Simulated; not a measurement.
Input:
A basis named .json is the Basis Set Exchange file of that set.

Input:
```yaml
crystal:
  periodic: [false, false, false]
  atoms:
    - {symbol: K, position_ang: [-0.00000000, -0.00000000, -0.74845923]}
    - {symbol: O, position_ang: [0.00000000, 0.00000000, 1.47370794]}
    - {symbol: H, position_ang: [0.00000000, 0.00000000, 2.43106183]}
basis:
  gaussian:
    orbitals: def2-TZVPPD.json
    fitting: {mean_field: def2-universal-jkfit, correlation: def2-TZVPPD-RIFIT.json}
magnetization: {spin_polarized: true, initial_magnetization: 2}
correlation: {method: mp2, electrons: outside_noble_gas}
```

**Question.** What final total energy does it print?

**Answer.** -674.75977 Eh (RI-MP2/def2-TZVPPD). The basis has 93 functions.

This state (charge 0, triplet) is run at the relaxed geometry of the species with charge 0 and multiplicity 1, and is a spin state other than that species' own.
